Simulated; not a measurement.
Results of a calculation; reference values are marked as such.
Question: Pu41+, 53 electrons, occupied as [Kr] 4d10 4f7. Level of theory: scalar-relativistic Kohn-Sham, PBE, spin-polarised, spherical densities, finite nucleus; open shells are filled with parallel spins first (spin-orbit coupling, left out, can overturn this in heavy ions); Fermi nuclear charge, rms radius 5.8948 fm (a radial shooting solver on a logarithmic mesh with Libxc functionals). Some entries of the table are withheld. Estimate them.

orbital  occ.  eigenvalue (eV)  <r> (bohr)
1s down     1        -123815.8     0.01322
1s up       1        -123815.8     0.01322
2s up       1        -24666.14     0.05548
2s down     1        -24665.73     0.05548
2p up       3        -20637.70     0.05198
2p down     3        -20637.31     0.05198
3s up       1        -7466.169      0.1428
3s down     1        -7455.129      0.1426
3p up       3        -6350.367      0.1472
3p down     3        -6338.570      0.1471
3d up       5        -5417.061      0.1340
3d down     5        -5407.944      0.1337
4s up       1        -3006.666      0.2990
4s down     1        -2991.022      0.2994
4p up       3        -2623.199      0.3183
4p down     3        -2608.815      0.3189
4d up       5              (1)      0.3223
4d down     5              (2)      0.3231
4f up       7        -1902.910      0.3025
4f down     0        -1885.876      0.3036

Answer: 
(1) 4d up eigenvalue (eV): -2259.855
(2) 4d down eigenvalue (eV): -2245.516

Cost: the calculation behind this took 0.22 s on one thread (processor not recorded).
